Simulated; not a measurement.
Computed with an electronic-structure code on PBE0-D4/def2-TZVP structures; ΔE is electronic, products minus reactants. CCSD(T)/CBS adds triple-zeta CCSD(T) − MP2 to the extrapolated MP2 energy (def2 sets, frozen cores). DFT in def2-TZVPP. B3LYP here is the variant with VWN-RPA as its local correlation; programs differ in this. Elements past krypton have def2 core potentials. For Sn outer-core shells are correlated without core-valence functions, which leaves a few kJ/mol of doubt a bond. Each species was taken in one conformer, which may not be the lowest.

Reaction (cleavage of the Si–Sn bond): `F[SiH2][SnH]1[CH2][S]1` + `O[SiH2]F` → `F[SiH2]O[SiH2]F` + `[CH2]1[S][SnH2]1`

`F[SiH2][SnH]1[CH2][S]1`:

```xyz
10

F    -1.724    2.194   -1.375
Si   -1.377    1.428   -0.009
Sn    0.897    0.300   -0.156
C     0.897   -1.830   -0.122
S     0.907   -1.316    1.625
H    -1.412    2.425    1.087
H    -2.381    0.360    0.207
H     2.393    1.078   -0.342
H    -0.009   -2.330   -0.451
H     1.809   -2.309   -0.463
```

`O[SiH2]F`:

Cartesian coordinates in Å:
```
O 0.673 0.864 -0.648
Si -0.100 -0.373 0.079
F -1.680 -0.246 -0.105
H 0.619 1.739 -0.261
H 0.347 -1.600 -0.605
H 0.141 -0.384 1.541
```

`F[SiH2]O[SiH2]F`:

Z-matrix (Å, degrees):
```
Si
O 1 1.622
F 1 1.593 2 109.2
H 1 1.476 2 108.4 3 117.3
H 1 1.477 2 110.2 3 -118.0
Si 2 1.622 1 153.0 3 46.0
F 6 1.593 2 109.2 1 46.2
H 6 1.476 2 108.4 1 163.6
H 6 1.477 2 110.2 1 -71.8
```

`[CH2]1[S][SnH2]1`:

Cartesian coordinates in Å:
```
C -0.698 -0.754 -0.354
S 0.978 -1.459 -0.059
Sn 0.511 0.842 0.324
H -1.464 -1.123 0.320
H -1.003 -0.744 -1.396
H 0.470 1.318 1.946
H 1.206 1.920 -0.781
```

| level | ΔE (kJ/mol) | difference from CCSD(T)/CBS |
| --- | --- | --- |
| LDA (SPW92) | -78.9 | 17.5 |
| r2SCAN0-D4 | -97.9 | -1.5 |
| CAM-B3LYP-D4 | -107.1 | -10.7 |
| ωB97X-V | -100.9 | -4.5 |
| PBE | -73.5 | 22.9 |
| B3LYP | -97.4 | -1.0 |
| LC-ωPBE | -99.2 | -2.8 |
| CCSD/def2-TZVPP | -106.8 | -10.4 |
| CCSD(T)/def2-TZVPP | -101.7 | -5.3 |
| MP2/def2-QZVPP | -96.8 | -0.4 |
| CCSD(T)/CBS | -96.4 | 0 |

Largest T1 diagnostic among the species: 0.014.

From BLYP to BHLYP (50 % exact exchange), in def2-TZVPP and without D4, ΔE moves by −23.9 kJ/mol. In def2-TZVPP, CCSD(T) changes the Hartree–Fock value by +29.6 kJ/mol (the triples alone add +5.1 kJ/mol) and MP2 changes it by +32.5 kJ/mol. Leaving LDA and LC-ωPBE aside and taking each functional with its dispersion term where it has one, the values, not all of them listed here, spread over 36.4 kJ/mol, from BHLYP-D4 to PBE-D4. LDA lies −5.4 kJ/mol from PBE without D4.

CCSD(T)/CBS has its own doubt, a few kJ/mol and more with outer-core shells, so smaller differences from it don't rank the levels.

Wall times of runs on species here (6 to 10 atoms): PBE-D4/def2-TZVPP single point (4 runs), 1.5 to 4.4 s each; BHLYP-D4/def2-TZVPP single point (4 runs), 1.7 to 5.5 s each; CAM-B3LYP-D4/def2-TZVPP single point (4 runs), 1.8 to 6 s each; wB97X-V/def2-TZVPP single point (4 runs), 4.3 to 15 s each; PBE0-D4/def2-TZVP relaxation (4 runs), 12 s to 3.2 min each; PBE0-D4/def2-TZVP vibrational analysis (4 runs), 38 s to 3 min each. They ran on 2 to 4 threads of Arm Neoverse N1 (where recorded). Some hosts were shared, and the program was a development build.
